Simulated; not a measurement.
Charge is removed step by step from the 7s1/2 level of Ds, starting from [Rn] 5f14 6d9 7s1. Method: Dirac Kohn-Sham, PBE, spin-unpolarised, spherical densities, finite nucleus; open shells fill j = l - 1/2 first; Fermi nuclear charge, rms radius 6.05 fm (estimated from 0.836 A^(1/3) + 0.57 fm); computed with a radial shooting solver on a logarithmic mesh with Libxc functionals.

[
 {"removed (e)": "0", "E - E(0) (eV)": "0.000", "eigenvalue (eV)": "-7.983", "E minus straight line (eV)": "0.000"},
 {"removed (e)": "0.125", "E - E(0) (eV)": "1.055", "eigenvalue (eV)": "-8.895", "E minus straight line (eV)": "-0.414"},
 {"removed (e)": "0.25", "E - E(0) (eV)": "2.224", "eigenvalue (eV)": "-9.821", "E minus straight line (eV)": "-0.712"},
 {"removed (e)": "0.375", "E - E(0) (eV)": "3.511", "eigenvalue (eV)": "-10.761", "E minus straight line (eV)": "-0.894"},
 {"removed (e)": "0.5", "E - E(0) (eV)": "4.915", "eigenvalue (eV)": "-11.713", "E minus straight line (eV)": "-0.958"},
 {"removed (e)": "0.625", "E - E(0) (eV)": "6.439", "eigenvalue (eV)": "-12.678", "E minus straight line (eV)": "-0.902"},
 {"removed (e)": "0.75", "E - E(0) (eV)": "8.085", "eigenvalue (eV)": "-13.654", "E minus straight line (eV)": "-0.724"},
 {"removed (e)": "0.875", "E - E(0) (eV)": "9.853", "eigenvalue (eV)": "-14.642", "E minus straight line (eV)": "-0.424"},
 {"removed (e)": "1", "E - E(0) (eV)": "11.746", "eigenvalue (eV)": "-15.640", "E minus straight line (eV)": "0.000"}
]

Removing the whole electron costs 11.746 eV by Delta-SCF, against 7.983 eV from minus the eigenvalue at the starting occupation. Slater's transition state (half an electron removed) gives 11.713 eV. Integrating minus the eigenvalue over the occupation (Janak's theorem) gives 11.746 eV. The mean slope of the eigenvalue, de/dn, is 7.66 eV per electron.

Run times: 9 timed runs behind this needed 0.19 to 0.2 s of wall time each (median 0.2 s), on one thread (processor not recorded).
